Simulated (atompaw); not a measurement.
How hard is this Pd (Z = 46) PAW (atompaw) potential?

atompaw 4.2.0.5 input, output lines left out:

```
Pd 46
GGA-PBE scalarrelativistic loggrid 1500 logderivrange -6 5 276
5 5 4 0 0 0
5 0 1
5 1 0
4 2 9
0 0 0
c
c
c
c
v
c
c
v
v
c
v
2
2.25 1.26 2.10 1.15
y
0.8
n
n
y
-0.15
n
custom rrkj vanderbiltortho besselshape
bessel
2.25
2.25
1.25
2.25
2.10
2.25
```

The pseudo-atom Hamiltonian at the reference potential is diagonalised in spherical Bessel functions j_l(qr) that vanish at 20 bohr, with q² up to the cutoff. All-electron valence levels (Ry): 5s -0.3201, 4p -4.0034, 5p -0.0582, 4d -0.4915.

Task: How do the lowest levels (Ry) of each channel move with the cutoff, and are there ghosts?

Result:

```csv
cutoff (Ry),s #1,s #2,p #1,p #2,d #1,f #1,Σ f·Δε (mRy)
8,-0.3198,0.0091,-0.0581,0.0548,0.0580,0.1099,28618.8
12,-0.3200,0.0090,-0.4588,-0.0581,-0.2694,0.1099,23267.5
18,-0.3201,0.0090,-3.0932,-0.0581,-0.4813,0.1099,5553.4
25,-0.3201,0.0090,-3.7820,-0.0581,-0.4909,0.1099,1334.2
35,-0.3201,0.0090,-3.9743,-0.0581,-0.4913,0.1099,176.9
40,-0.3201,0.0090,-3.9907,-0.0581,-0.4915,0.1099,77.3
50,-0.3201,0.0090,-4.0022,-0.0581,-0.4915,0.1099,7.8
60,-0.3201,0.0090,-4.0028,-0.0581,-0.4915,0.1099,3.8
80,-0.3201,0.0090,-4.0031,-0.0581,-0.4915,0.1099,2.0
100,-0.3201,0.0090,-4.0034,-0.0581,-0.4915,0.1099,0.6
120,-0.3201,0.0090,-4.0034,-0.0581,-0.4915,0.1099,0.4
400,-0.3201,0.0090,-4.0034,-0.0581,-0.4915,0.1099,0.0
```

Result: no extra level below or beside the all-electron valence levels (s, p, d, f tested); 10 mRy is reached at 50 Ry and 1 mRy at 100 Ry.

The atompaw run behind this took 7.8 s of wall time on one thread (processor not recorded).
